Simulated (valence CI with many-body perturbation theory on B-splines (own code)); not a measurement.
The numbers below are computed, except where a source is named.
## Hyperfine factors and g values of At LIV

Level of theory: configuration interaction combined with many-body perturbation theory (CI+MBPT): four valence electrons over a frozen Dirac-Fock core [Ar] 3d10, a basis of 11 s, 11 p, 10 d, 8 f, 5 g, 2 h functions for each j, with the one-electron correlation potential Σ1, the two-electron term Σ2, the three-electron term Σ3, Breit, model QED; selected CI, second order for the rest, scaled by the run's own slope (own B-spline code, finite nucleus).

The last digits are not significant, and no measured levels were compared; by estimate large intervals hold to a few tenths of a per cent, small ones and those within an open d or f shell to about a per cent. Among the levels kept, up to 420 cm⁻¹ of a level comes from second order outside the variational space, and about a tenth of that is noise between levels of different J, which matters for small intervals.

A/g_I is the dipole constant over the nuclear g factor μ/I (μ in nuclear magnetons, uniformly magnetised nucleus), B/Q the quadrupole constant per barn. Both hold the static response of the core; the bare values leave it out. Large factors of s and p1/2 electrons are usually good to 5 to 10 %; those of open d and f shells near neutrality can be off by tens of per cent, and small factors of p3/2, d and f electrons come from cancelling terms and can be off by a factor of two or in sign, in half-filled shells by more. B is blank for J = 1/2, where it vanishes, and for nearly pure S terms. Energies count from the lowest level. Levels with J = 0 are left out.

Levels are named by their leading jj configuration (3d3/2^4 stands for four electrons in 3d with j = 3/2), which in mixed levels can hold well under half, so a name can repeat and another be missing. Letters in brackets count levels of one name in rising energy.

```tsv
Level	E (× 10³ cm⁻¹)	g	A/g_I (MHz)	A/g_I bare	B/Q (MHz/b)	B/Q bare
(4s^2 4p1/2 4p3/2) J=1	1590.5	1.495	-156000	-153000	106000	104000
(4s^2 4p1/2 4p3/2) J=2	1632.5	1.168	360000	349000	197000	192000
(4s 4p1/2^2 4p3/2) J=2	2606.1	1.533	902000	876000	200000	195000
(4s 4p1/2^2 4p3/2) J=1	2749.8	1.094	-684000	-665000	126000	123000
(4s^2 4p1/2 4d3/2) J=2	3142.0	0.757	322000	314000	43600	43100
(4s^2 4p3/2^2) J=2	3255.2	1.318	104000	99900	15600	15200
(4s^2 4p1/2 4d3/2) J=1	3327.8	0.847	-244000	-236000	19600	19500
(4s^2 4p1/2 4d5/2) J=2	3575.7	1.294	-137000	-132000	24900	24700
(4s^2 4p1/2 4d5/2) J=3	3584.8	1.112	211000	206000	27500	27300
(4s 4p1/2 4p3/2^2) J=2 [a]	4161.4	1.543	577000	560000	52500	51100
(4s 4p1/2^2 4d3/2) J=1	4169.5	0.446	-766000	-743000	18800	18700
(4s 4p1/2^2 4d3/2) J=2	4206.9	1.135	844000	821000	35600	35300
(4s 4p1/2 4p3/2^2) J=3	4248.1	1.319	796000	773000	9180	9020
(4s 4p1/2 4p3/2^2) J=1 [a]	4377.9	1.294	944000	917000	-154000	-150000
(4s 4p1/2 4p3/2^2) J=2 [b]	4394.2	1.085	-4800	-4910	-24000	-23500
(4s 4p1/2 4p3/2^2) J=1 [b]	4408.5	1.350	293000	284000	109000	106000
(4s 4p1/2^2 4d5/2) J=3	4578.7	1.347	563000	549000	32000	31700
(4s 4p1/2^2 4d5/2) J=2	4657.0	1.030	-500000	-484000	19900	20000
(4s^2 4p3/2 4d3/2) J=2	4890.7	1.050	56200	54900	-8460	-8200
(4s^2 4p3/2 4d3/2) J=1	4909.0	1.109	88000	86000	-98000	-95600
(4s^2 4p3/2 4d3/2) J=3	4909.2	1.092	84100	82200	229000	223000
(4s^2 4p3/2 4d5/2) J=4	5132.4	1.244	51000	49900	257000	251000
(4s^2 4p3/2 4d5/2) J=2	5179.6	1.242	48800	48300	-140000	-136000
(4s^2 4p1/2 4f5/2) J=3	5256.5	0.820	187000	183000	15500	14200
(4s^2 4p3/2 4d5/2) J=3	5306.5	1.199	55500	54500	-242	260
(4s^2 4p1/2 4f5/2) J=2	5316.1	0.875	-186000	-179000	5110	4250
(4s^2 4p3/2 4d5/2) J=1	5337.0	1.071	-28100	-25000	32700	32000
(4s^2 4p1/2 4f7/2) J=3	5395.3	1.197	-121000	-116000	5850	4350
(4s^2 4p1/2 4f7/2) J=4	5397.2	1.082	153000	150000	5300	3640
(4p1/2^2 4p3/2^2) J=2	5404.8	1.300	111000	108000	23200	22600
(4s 4p1/2 4p3/2 4d3/2) J=1 [a]	5674.2	1.141	348000	339000	-100000	-97500
(4s 4p1/2 4p3/2 4d3/2) J=2 [a]	5679.4	1.089	283000	276000	-45300	-44100
(4s 4p1/2 4p3/2 4d3/2) J=3 [a]	5707.8	1.139	507000	493000	54400	53100
(4s 4p1/2 4p3/2 4d3/2) J=4	5789.8	1.171	601000	584000	185000	180000
```

A run of the calculation behind this needed 2.8 min (wall time) on one thread of Arm Neoverse V1. The host was shared, so the time is rough.
